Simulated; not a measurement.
ZrCp*H3 (C₁₀H₁₈Zr) was relaxed with r2SCAN-D4 (def2-SVP) in these states: charge +1 doublet, neutral singlet. The geometries follow in no particular order.

In the def2 sets Zr takes a core potential; there is no spin–orbit coupling.

A:

```xyz
29

Zr    0.5841    0.3648    1.7196
C    -0.0894   -2.7390    0.1131
C    -0.0706   -1.2489   -0.0394
C    -1.1833   -0.3696    0.1566
C    -2.5058   -0.7824    0.7232
C    -0.7960    0.9435   -0.2505
C    -1.6622    2.1639   -0.3071
C     0.5669    0.8804   -0.6993
C     1.3301    2.0277   -1.2859
C     1.0096   -0.4708   -0.5668
C     2.3687   -1.0084   -0.8895
H    -0.4207   -3.2160   -0.8275
H    -0.7756   -3.0591    0.9096
H     0.9059   -3.1370    0.3561
H    -3.1335    0.0863    0.9643
H    -2.3859   -1.3761    1.6456
H    -3.0609   -1.4145    0.0078
H    -1.1093    3.0726   -0.0262
H    -2.0453    2.3184   -1.3318
H    -2.5241    2.0839    0.3689
H     1.1377    2.9672   -0.7465
H     1.0360    2.1902   -2.3383
H     2.4139    1.8520   -1.2598
H     3.0891   -0.2020   -1.0831
H     2.3340   -1.6551   -1.7839
H     2.7691   -1.6245   -0.0665
H    -0.7572    1.4253    2.4953
H     2.2295    1.2471    1.5193
H     0.7454   -1.3198    2.5228
```

B:

```csv
atom,x (Å),y (Å),z (Å)
Zr1,-0.2615,-1.4942,1.2212
C2,-0.0381,2.0450,1.7838
C3,-0.0034,1.0010,0.7427
C4,1.1905,0.3184,0.2693
C5,2.5616,0.5232,0.8235
C6,0.8142,-0.4415,-0.8553
C7,1.6967,-1.1754,-1.7902
C8,-0.6603,-0.3217,-1.0248
C9,-1.4148,-0.9285,-2.1452
C10,-1.1532,0.5125,-0.0042
C11,-2.5620,0.9469,0.2285
H12,0.0978,3.0387,1.3094
H13,0.7787,1.9336,2.5120
H14,-1.0054,2.0798,2.3061
H15,3.2811,-0.1841,0.3918
H16,2.5858,0.4041,1.9189
H17,2.9179,1.5443,0.6044
H18,1.2541,-2.1285,-2.1162
H19,1.8476,-0.5705,-2.7053
H20,2.6846,-1.3724,-1.3546
H21,-1.0768,-1.9521,-2.3661
H22,-1.2465,-0.3372,-3.0659
H23,-2.4950,-0.9453,-1.9520
H24,-3.2705,0.3527,-0.3626
H25,-2.6904,2.0060,-0.0534
H26,-2.8503,0.8609,1.2887
H27,1.2061,-2.5418,0.8699
H28,-1.7893,-2.2621,0.5510
H29,-0.3992,-0.9121,2.9744
```

**Question.** Judge from the bond lengths which geometry belongs to which state (an estimate).

**Answer.** A is the neutral singlet (Zr1–C8 2.473 Å, Zr1–C6 2.474 Å, Zr1–C3 2.475 Å); B is the charge +1 doublet (Zr1–C8 2.565 Å, Zr1–C6 2.565 Å, Zr1–C3 2.554 Å).

Of two timed runs behind this (r2SCAN-D4/def2-SVP relaxation; inputs of 29 atoms), the shorter took 23 s of wall time and the longer 36 s, on one NVIDIA H100 GPU, with 2 threads of AMD EPYC 7R13. Launch command: `dft run in.yaml --threads 2 --pin off --events-out ev --progress --plain --max-ram 32768MiB --backend cuda --devices 0, --max-vram 18GiB`. The hosts and some GPUs were shared, so the times are rough. The program was a development build.
